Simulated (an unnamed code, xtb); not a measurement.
GFN2-xTB against PBE0-D3(BJ) for Pb2Cl4, multiplicity 1. Each level is taken at its own relaxed geometries (xtb for GFN2-xTB; the unnamed code for the rest; where no basis is named, def2-TZVP with def2 ECPs; DFT functionals carry a dispersion term only where D3 is named).

The structure compared is the lowest at PBE0-D3(BJ) among those that both levels reach and that pass the checks made (modes over 15 cm⁻¹, clear bonding, no singlet with degenerate open orbitals and, where defined, T1 under 0.022 for singlets or 0.03 for open shells and <S²> within 0.1 of the pure value). Its geometry at PBE0-D3(BJ):

```xyz
6

Pb    -0.4511    -0.5860    -1.9944
Pb    -0.4511    -0.5860     1.9944
Cl     1.0419     1.3538    -2.0826
Cl     1.0419     1.3538     2.0826
Cl     0.8413    -1.8695     0.0000
Cl    -2.0231     0.3342     0.0000
```
Charge 0, spin multiplicity 1.

At PBE0-D3(BJ) another end (three-dimensional, 6 bonds (2 Cl with 1 neighbour, 2 Cl with 2 neighbours, 2 Pb with 3 neighbours); that end against this one: Cl–Pb 2.47/2.50/2.66/2.73 against 2.45/2.70 Å; Cl–Pb–Cl–Pb torsions 33/34/56° against 10/86°; Cs) lies 3.2 kcal/mol lower; it is left out because it fails a check (borderline bonding).

```
quantity                                                                                                                                                                                                     GFN2-xTB  PBE0-D3(BJ)  GFN2-xTB − PBE0-D3(BJ)
-----------------------------------------------------------------------------------------------------------------------------------------------------------------------------------------------------------  --------  -----------  ----------------------
three-dimensional, 8 bonds (4 Cl with 2 neighbours, 2 Pb with 4 neighbours) (D4h) above three-dimensional, 6 bonds (2 Cl with 1 neighbour, 2 Cl with 2 neighbours, 2 Pb with 3 neighbours) (C2v) (kcal/mol)       8.6         15.0                    -6.4
shortest Cl–Pb bond (Å)                                                                                                                                                                                         2.477        2.449                  +0.028
longest Cl–Pb bond (Å)                                                                                                                                                                                          2.675        2.701                  -0.026
highest mode (cm⁻¹)                                                                                                                                                                                               264          323                     -60
harmonic zero-point energy (kcal/mol)                                                                                                                                                                            2.36         2.61                   -0.25
```

Energy differences are electronic, without zero-point terms. The ab initio and DFT runs are restricted. Only some starts were tried; other isomers or loose complexes may lie lower. These singlets are restricted; the higher structures may have open shells. Modes are matched by rank, not by symmetry. 

PBE0-D3(BJ) is itself an approximate functional, so these are differences between two approximations. Differences are taken before rounding.
Spin–orbit coupling is left out, which matters for heavy atoms.
Bonds are judged by distance (1.2 times the sum of covalent radii, 1.32 for bridging hydrogen, 1.5 where pieces are held stiffly; atoms across a flat four-ring of two O, N, S or halogen bridges, and doubly bridged s-block atoms, are not joined).
